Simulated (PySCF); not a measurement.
## Ionisation energy of Pa⁶⁵⁺ by level of theory

Pa⁶⁵⁺ [Ar] 3d8 (3F) → Pa⁶⁶⁺ [Ar] 3d7 (4F), as a difference of total energies. All numbers are calculated (PySCF 2.14, the spin-free X2C one-electron Hamiltonian (Gaussian nucleus), in an uncontracted even-tempered set (17 s from 20 bohr⁻², ratio 2.5; 13 p from 26 bohr⁻², ratio 2.5; 7 d from 26 bohr⁻², ratio 2.5; 4 f from 100 bohr⁻², ratio 2.7; 3 g from 150 bohr⁻², ratio 2.7)). Correlated levels: outer shells: [Ne] frozen; virtual orbitals above 40 to 60 times the deepest correlated orbital energy dropped. The calculations carry no spin-orbit coupling.

| method | ionisation energy (eV) |
| --- | --- |
| UHF | 7587.9 |
| LDA | 7586.6 |
| PBE | 7586.9 |
| PBE0 | 7587.8 |
| r2SCAN | 7589.8 |
| M06-L | 7592.3 |
| PW91 | 7587.8 |
| MP2 (outer shells) | 7589.4 |
| SCS-MP2 (outer shells) | 7589.3 |

Spin-orbit coupling is strong in these open shells (close to jj coupling). The scalar numbers leave it out and a first-order estimate fails, so it can dominate the gap to the real levels.

Breit and QED terms and the two-electron picture change are absent.

For comparison: 7510 ± 30 eV (theoretical estimate listed by NIST; NIST Atomic Spectra Database, ionization energies).
